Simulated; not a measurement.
Reactions of CH$_{5}$ClFNOSi, SMILES `N[SiH](Cl)C(O)F`.

Program: an electronic-structure code. Geometries: PBE0-D4/def2-TZVP. ΔE: electronic, gas phase. CCSD(T)/CBS is the MP2 limit (def2-TZVPP, def2-QZVPP) plus CCSD(T) − MP2 in def2-TZVPP, frozen cores. This one scheme is used for every species. Functionals use def2-TZVPP. For Ge outer-core shells are correlated without core-valence functions, which leaves a few kJ/mol of doubt a bond. Scalar relativity is left out up to krypton. Each species was taken in one conformer, which may not be the lowest.

```csv
reaction,ωB97M-V (kJ/mol),ωB97X-V (kJ/mol)
`N[Si@@H](Cl)[C@H](O)F` + `N[SiH](O)O` → `N[Si@H](Cl)O[Si@@H](N)O` + `OCF`,-151,-152
`N[Si@@H](Cl)[C@H](O)F` + H–F → `N[SiH](F)Cl` + `OCF`,-175,-175
`N[Si@@H](Cl)[C@H](O)F` + GeH₄ → `N[SiH](Cl)[GeH3]` + `OCF`,-30,-32
`N[Si@@H](Cl)[C@H](O)F` + CH₃SH → `CS[SiH](N)Cl` + `OCF`,-86,-86
`N[Si@@H](Cl)[C@H](O)F` + `[NH2][GeH2][OH]` → `[NH2][GeH2][O][SiH](N)Cl` + `OCF`,-165,-164
```

(1) Give the CCSD(T)/CBS values in the same order. (Estimate.)

Largest T1 diagnostic: 0.012, for GeH₄.

## Answers

(1) The program gave: -156, -173, -37, -91, -167 kJ/mol.

Wall times of runs on species here: PBE0-D4/def2-TZVP vibrational analysis (8 runs), 1.2 s to 2.6 min each. They ran on 2 to 4 threads of various AMD EPYC, Arm Neoverse and Intel Xeon processors (where recorded). Some shared hosts; development build.
